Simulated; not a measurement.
acetone (C3H6O), singlet, at a GFN2-xTB geometry. Base run: B3LYP/def2-SV(P).

Geometry (Å):
```xyz
10

O     -0.0020     0.0050     1.4016
C     -0.0003     0.0007     0.1982
C     -0.0060     1.2660    -0.6242
C      0.0078    -1.2704    -0.6151
H      0.0002     2.1367     0.0257
H     -0.0003    -2.1365     0.0410
H     -0.8924     1.2908    -1.2542
H      0.8677     1.2896    -1.2716
H      0.8960    -1.2998    -1.2423
H     -0.8640    -1.2987    -1.2649
```
All else is at the program's defaults.

Each row names what was changed in the base input (with any setting that the change needs).

| change | E (Eh) |
|---|---|
| base | -192.99704 |
| functional = b3lyp5 | -192.87928 |
| functional = pbe; dispersion = d4 | -192.75568 |
| functional = pbe0 | -192.76969 |
| functional = wB97X | -192.94417 |
| functional = blyp; dispersion = d3bjatm | -192.92289 |
| functional = B2GP-PLYP | -192.72157 |
| functional = b3lyp; dispersion = d4 | -193.00555 |
| functional = wB97M-V | -192.89892 |
| functional = hf | -191.80004 |
| functional = pbe; dispersion = d3bjatm | -192.75631 |
| functional = wB97X-V | -192.93441 |
| functional = lc_wpbe | -192.87945 |

Absolute energies of different levels of theory aren't comparable as measures of quality.
